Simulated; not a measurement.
Reactions of CH₅B₂F, SMILES `BB(C)F`.

Program: an electronic-structure code. Geometries: PBE0-D4/def2-TZVP. ΔE: electronic, gas phase. CCSD(T)/CBS is the MP2 limit (def2-TZVPP, def2-QZVPP) plus CCSD(T) − MP2 in def2-TZVPP, frozen cores. This one scheme is used for every species, atoms too. Functionals use def2-TZVPP. Open shells (•) are unrestricted, without spin–orbit coupling. Spin–orbit coupling would lower the free atoms: a little for B, C, F. def2 core potentials past Kr. Bonds to I, Se, Sn are less sure, by a few kJ/mol each and by 10 to 20 or more in all where they break to atoms, as the def2 sets lack core-valence functions. Scalar relativity is left out up to krypton. One conformer a species, not always the lowest.

| reaction | ωB97X-V (kJ/mol) |
| --- | --- |
| `BB(C)F` + HI → `CB(F)I` + BH₃ | -83 |
| `BB(C)F` + H₂Se → `CB(F)[SeH]` + BH₃ | -85 |
| `BB(C)F` → 2 B• + C• + F• + 5 H• | 3425 |
| `BB(C)F` + `COC(N)[SiH3]` → `BC([SiH3])OC` + `CB(N)F` | -216 |
| `BB(C)F` + CH₃OH → `BB(C)OC` + H–F | 8 |
| `BB(C)F` + `CC=N` → `BN=CC` + `CBF` | -143 |
| `BB(C)F` + `C=CC` → `BB(F)/C=C/C` + CH₄ | -21 |
| `BB(C)F` + H₂ → `BBC` + H–F | 117 |
| `BB(C)F` + `ClB[CH2][SnH3]` → `BB(C)BCl` + `F[CH2][SnH3]` | 278 |
| `BB(C)F` + `BC` → `BCB(B)F` + CH₄ | -16 |

(1) Give the CCSD(T)/CBS values in the same order. (Best estimate.)

Largest T1 diagnostic: 0.015, for `BN=CC`.

Results:

(1) The calculation gave: -91, -92, 3399, -224, -1, -146, -22, 112, 291, -18 kJ/mol.

Wall-clock times of runs on species here (2 to 14 atoms): PBE0-D4/def2-TZVPP single point (25 runs), 0.05 to 4.5 s each; PBE0-D4/def2-TZVP vibrational analysis (20 runs), 0.15 s to 3.6 min each. They ran on 2 to 4 threads of various AMD EPYC, Arm Neoverse and Intel Xeon processors (where recorded). Some hosts were shared, so the times are rough. The program was a development build.
